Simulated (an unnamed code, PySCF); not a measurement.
Species: 3,4-difluoro-2H-oxete, C3H2F2O, net charge 0, singlet state. 
Structure (B3LYP-D3(BJ)/def2-TZVP (unnamed code) minimum search):
```xyz
8

F      0.3162     1.9561     0.2651
C     -0.1072     0.7109     0.0928
C      0.4181    -0.4980    -0.0596
F      1.5755    -1.0970    -0.1210
O     -0.7465    -1.2218    -0.1743
C     -1.4652     0.0739    -0.0133
H     -2.0781     0.0420     0.8852
H     -2.0498     0.2804    -0.9075
```
Charge 0, spin multiplicity 1.

Wanted: atomisation energy (electronic, to ground-state atoms), in kJ/mol. Cores are frozen in the correlated levels unless marked. UHF or UKS for open shells. No spin-orbit coupling. No relativistic terms. The coupled-cluster limit lacks core correlation, which all-electron functionals hold. Basis-set limits of correlation are two-point, X^-3; Hartree-Fock from the larger set. [CCSD(T)-MP2]/basis is that difference in the basis named.

| level | program | atomisation energy (kJ/mol) | rough core time |
|---|---|---|---|
| HF/STO-3G | unnamed code | 2388.9 | - |
| HF/aug-cc-pVDZ | unnamed code | 2175.4 | - |
| HF/cc-pVDZ | unnamed code | 2154.3 | - |
| B3LYP-D3(BJ)/def2-TZVPD | unnamed code + dftd3 | 3375.5 | under 20 s |
| PBE0/STO-3G | unnamed code | 3746.9 | under 20 s |
| PBE0/def2-SVP | unnamed code | 3494.6 | under 20 s |
| TPSSh-D3(BJ)/def2-TZVPD | PySCF + dftd3 | 3385.4 | - |
| LC-wPBE-D4/def2-TZVPD | unnamed code + dftd4 | 3448.3 | under 20 s |
| wB97M-V/def2-TZVPD | unnamed code | 3403.6 | 26 s |
| PBE-QIDH/def2-TZVPD | unnamed code | 3380.1 | under 20 s |
| MP2/aug-cc-pVDZ | unnamed code | 3268.7 | - |
| SCS-MP2/aug-cc-pVTZ | unnamed code | 3370.6 | - |
| RI-MP2/CBS(aug-cc-pVTZ,aug-cc-pVQZ)+[CCSD(T)-MP2]/aug-cc-pVDZ | unnamed code | 3380.0 | 90 s |
| RI-MP2/CBS(cc-pVTZ,cc-pVQZ)+[CCSD(T)-MP2]/cc-pVTZ | unnamed code | 3383.5 | 2.1 min |
| RI-MP2/CBS(aug-cc-pVTZ,aug-cc-pVQZ)+[CCSD(T)-MP2]/aug-cc-pVTZ | unnamed code | 3385.9 | - |

Core times are rough, on shared machines, summed over the molecules involved; a dash marks a level read off another run, or run on other hardware, by another program or under a memory cap.
